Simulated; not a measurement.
The gradient vanishes at this geometry of [GaH3]+.

```xyz
4

Ga    -0.0684    -0.2091    -0.2086
H      0.5823     0.0580     1.2936
H     -0.0979     1.4052     0.1784
H     -0.4159    -1.2542    -1.2634
```
Charge +1, spin multiplicity 2.

**Question.** Is this stationary point a minimum or a saddle point for frozen-core CCSD(T)/def2-TZVP, unrestricted? Give the evidence from the Hessian.

**Answer.** First-order saddle, 209i cm⁻¹. Modes (cm⁻¹): 209i, 575, 739, 1210, 1629, 2153. The lowest imaginary mode moves mainly H4, H3, H2. Stepping along it and relaxing lowers the energy by 2.23 kcal/mol: one Ga–H bond breaks, leaving an H atom loosely bound to GaH2+ (that point against this one: Ga–H 1.53/2.11 against 1.52/1.66 Å; sorted bond angles differing by up to 51°), and the point group is then C2v (minimum). At the final point <S²> of the reference = 0.75.
